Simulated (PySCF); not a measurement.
These are B3LYP-D3(BJ)/def2-TZVP // PBE0-D4/def2-TZVP in PySCF values and carry that method's errors. Isolated molecules, 0 K electronic values unless said otherwise. One relaxed conformer stands for a flexible species; it need not be the lowest. B3LYP has the VWN-RPA correlation part, as in Gaussian. Delta-SCF ions had no search for a lower state. Excitations are Tamm–Dancoff values on a coarser integration grid. The basis has no diffuse functions, so Rydberg states are missing or too high.

Reference species (SMILES): `CC(=O)[SiH2]Cl` (O–C–Si–Cl torsion 180°) (neutral, multiplicity 1).

- T1 excitation (TDA): 2.90 eV
- vertical ionisation energy (Delta-SCF): 9.29 eV
- S1 excitation (TDA): 3.59 eV
- S1–T1 gap (TDA): 0.69 eV

After one change: the T1 excitation (TDA) increases by 4.09 eV; the vertical ionisation energy (Delta-SCF) increases by 0.95 eV; the S1 excitation (TDA) goes up by 3.73 eV; the S1–T1 gap (TDA) falls by 0.36 eV.

Question: Name the change that produced these shifts. The new species is one of these.
(A) `S[SiH2]Cl` (H–S–Si–Cl torsion 70°)
(B) `C=C[SiH2]Cl` (C–C–Si–Cl torsion 119°)
(C) `Cl[SiH2]C1CC1` (Cl–Si–C–C torsion 83°)
(D) `[SiH3][SiH2]Cl`

Answer: C, `Cl[SiH2]C1CC1` (Cl–Si–C–C torsion 83°)
